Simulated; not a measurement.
All-electron atom: the plutonium ion Pu59+ in [Ar] 3d10 4s2 4p5.

Calculated with a radial shooting solver on a logarithmic mesh with Libxc functionals: non-relativistic Kohn-Sham, LB94 model potential, spin-polarised, spherical densities, point nucleus; open shells are filled with parallel spins first (spin-orbit coupling, left out, can overturn this in heavy ions); relativity is left out, which matters for an element this heavy.

Energy parts (eV):
| part | energy |
|---|---|
| kinetic | 659043.63 |
| electron-nucleus | -1424330.18 |
| Hartree | 115327.94 |
(The LB94 potential has no energy functional, so no total or exchange-correlation energy is given.)

Orbitals (lengths in bohr, moments of r in powers of bohr):
| orbital | occ. | eigenvalue (eV) | <r^2> |
|---|---|---|---|
| 1s up | 1 | -108711.4 | 0.0003450 |
| 1s down | 1 | -108711.4 | 0.0003450 |
| 2s up | 1 | -21757.21 | 0.005267 |
| 2s down | 1 | -21756.53 | 0.005267 |
| 2p up | 3 | -21193.29 | 0.003862 |
| 2p down | 3 | -21192.06 | 0.003862 |
| 3s up | 1 | -7897.933 | 0.03046 |
| 3s down | 1 | -7897.731 | 0.03047 |
| 3p up | 3 | -7629.284 | 0.02766 |
| 3p down | 3 | -7628.839 | 0.02767 |
| 3d up | 5 | -7137.824 | 0.02074 |
| 3d down | 5 | -7137.345 | 0.02074 |
| 4s up | 1 | -3955.673 | 0.1116 |
| 4s down | 1 | -3952.990 | 0.1115 |
| 4p up | 3 | -3833.478 | 0.1085 |
| 4p down | 2 | -3831.091 | 0.1083 |

The highest occupied level is 4p down at -3831.1 eV. For comparison, the ionisation energy in NIST's Atomic Spectra Database is 3911 eV (theoretical). In exact Kohn-Sham theory the highest level is minus the ionisation energy; the functional's error, spin-orbit coupling or QED terms that a run lacks, the filling of open shells and the uncertainty of a tabulated value can all part the two. The electron density at the nucleus is 6.011e+05 e/bohr^3. Spin moment in Bohr magnetons: 1. The spin density at the nucleus is -2.076 e/bohr^3 (1s -3.221, 2s 3.258, 3s 4.885, 4s -6.998). Summed over all electrons, <r^2> = 1.234 bohr^2, which gives a Langevin (diamagnetic) susceptibility term of -0.977 x 10^-6 cm^3/mol.

The calculation behind this took 0.26 s of wall time on one thread (processor not recorded).
